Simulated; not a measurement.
The boron ion B3+, configuration [He].

All-electron calculation, scalar-relativistic Kohn-Sham, SCAN, spin-polarised, spherical densities, finite nucleus; meta-GGA in the generalised Kohn-Sham scheme; Fermi nuclear charge, rms radius 2.406 fm. Program: a radial shooting solver on a logarithmic mesh with Libxc functionals.

Energy parts (eV):
total: -599.745
kinetic: 599.039
electron-nucleus: -1276.389
Hartree: 157.787
exchange-correlation: -80.182

Orbitals (lengths in bohr, moments of r in powers of bohr; r(max) is where P^2 peaks; r(90%) holds 90 % of the orbital's charge):
| orbital | occ. | eigenvalue (eV) | r(90%) | r(max) |
|---|---|---|---|---|
| 1s | 2 | -234.4063 | 0.583 | 0.2098 |

The highest occupied level is 1s at -234.41 eV. For comparison, the ionisation energy in NIST's Atomic Spectra Database is 259.37 eV (theoretical). In exact Kohn-Sham theory the highest level is minus the ionisation energy, but local and semilocal functionals leave it too shallow, through self-interaction and a potential that decays too fast; potentials with the right tail come closer. Summed over all electrons, <r^2> = 0.2857 bohr^2, which gives a Langevin (diamagnetic) susceptibility term of -0.226 x 10^-6 cm^3/mol. The electron density at the nucleus is 70.65 e/bohr^3 (large components only). The density falls to 0.001 e/bohr^3 at r = 1.22 bohr.

Cost: the calculation behind this took 0.04 s of wall time on one thread (processor not recorded).
